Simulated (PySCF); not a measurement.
Someone meant to run B3LYP/pcseg-1 run with PySCF on H$_{4}$Si, triplet, square-planar geometry from GFN2-xTB (a higher spin typed on purpose: for a closed-shell molecule this is an excited state).

Here is a job for PySCF.
```python
from pyscf import gto, scf, dft

mol = gto.Mole()
mol.atom = '''
Si   -0.00000000   -0.00000000   -0.00000000
H     0.21636537    1.47416717   -0.01722191
H    -1.34501321    0.20450964    0.60777848
H     1,34501321   -0.20450964   -0.60777848
H    -0.21636537   -1.47416717    0.01722191
'''
mol.basis = 'pcseg-1'
mol.spin = 2
mol.verbose = 4
mol.build()

mf = dft.UKS(mol)
mf.xc = 'b3lyp'
mf.kernel()
```

It wrote (shortened):

```
PySCF version 2.14.0

[INPUT] verbose = 4
[INPUT] num. atoms = 5
[INPUT] num. electrons = 18
[INPUT] charge = 0
[INPUT] spin (= nelec alpha-beta = 2S) = 2
[INPUT] symmetry False subgroup None
[INPUT] Mole.unit = angstrom
[INPUT] Symbol           X                Y                Z      unit          X                Y                Z       unit  Magmom
[INPUT]  1 Si     0.000000000000   0.000000000000   0.000000000000 AA    0.000000000000   0.000000000000   0.000000000000 Bohr   0.0
[INPUT]  2 H      0.216365370000   1.474167170000  -0.017221910000 AA    0.408871292140   2.785772213125  -0.032544693242 Bohr   0.0
[INPUT]  3 H     -1.345013210000   0.204509640000   0.607778480000 AA   -2.541706600822   0.386467209433   1.148534871604 Bohr   0.0
[INPUT]  4 H      1.000000000000 34501321.000000000000  -0.204509640000 AA    1.889726124565 65198047.625705182552  -0.386467209433 Bohr   0.0
[INPUT]  5 H     -0.216365370000  -1.474167170000   0.017221910000 AA   -0.408871292140  -2.785772213125   0.032544693242 Bohr   0.0

nuclear repulsion = 15.5956124323605
number of shells = 11
number of NR pGTOs = 72
number of NR cGTOs = 38
basis = pcseg-1
ecp = {}

******** <class 'pyscf.dft.uks.UKS'> ********
method = UKS
initial guess = minao
damping factor = 0
level_shift factor = 0
DIIS = <class 'pyscf.scf.diis.CDIIS'>
diis_start_cycle = 1
diis_space = 8
diis_damp = 0
SCF conv_tol = 1e-09
SCF conv_tol_grad = None
SCF max_cycles = 50
direct_scf = True
direct_scf_tol = 1e-13
number electrons alpha = 10  beta = 8
XC library pyscf.dft.libxc version 7.1.2
    S. Lehtola, C. Steigemann, M. J. T. Oliveira, and M. A. L. Marques,  SoftwareX 7, 1–5 (2018)
XC functionals = b3lyp
    P. J. Stephens, F. J. Devlin, C. F. Chabalowski, and M. J. Frisch,  J. Phys. Chem. 98, 11623 (1994)
radial grids:
    Treutler-Ahlrichs [JCP 102, 346 (1995); DOI:10.1063/1.469408] (M4) radial grids

becke partition: Becke, JCP 88, 2547 (1988); DOI:10.1063/1.454033
pruning grids: <function nwchem_prune>
grids dens level: 3
symmetrized grids: False
atomic radii adjust function: <function treutler_atomic_radii_adjust>
small_rho_cutoff = 0
Set gradient conv threshold to 3.16228e-05
tot grids = 58416
init E= -291.467163391285

cycle= 1 E= -291.668851578727  delta_E= -0.202  |g|= 0.114  |ddm|=  1.4
cycle= 2 E= -291.677902671041  delta_E= -0.00905  |g|= 0.07  |ddm|= 0.328
cycle= 3 E= -291.682594551248  delta_E= -0.00469  |g|= 0.0128  |ddm|= 0.145
cycle= 4 E= -291.682788483526  delta_E= -0.000194  |g|= 0.00348  |ddm|= 0.0313
cycle= 5 E= -291.682811905447  delta_E= -2.34e-05  |g|= 0.00142  |ddm|= 0.00986
cycle= 6 E= -291.682820736879  delta_E= -8.83e-06  |g|= 0.000317  |ddm|= 0.0091
cycle= 7 E= -291.682821143149  delta_E= -4.06e-07  |g|= 8.08e-05  |ddm|= 0.00203
cycle= 8 E= -291.682821158105  delta_E= -1.5e-08  |g|= 7.02e-06  |ddm|= 0.000356
cycle= 9 E= -291.682821158285  delta_E= -1.8e-10  |g|= 1.18e-06  |ddm|= 4.21e-05
Extra cycle  E= -291.682821158289  delta_E= -3.18e-12  |g|= 5.84e-07  |ddm|= 3.84e-06
converged SCF energy = -291.682821158289  <S^2> = 2.0080999  2S+1 = 3.0053951
```

Task: Diagnose this run.

Result: A coordinate of atom 4 has a decimal comma. The run ends without an error, but with the wrong result: -291.68282 Eh against -291.72032 Eh for the correct input (23.53 kcal/mol). Signs: nuclear repulsion 15.60 Eh in place of 21.25 Eh; the echoed geometry has atom 4 at y = 34501321 Å, since the comma was read as a separator. Mend: use a decimal point.
```diff
-H     1,34501321   -0.20450964   -0.60777848
+    H     1.34501321   -0.20450964   -0.60777848
```
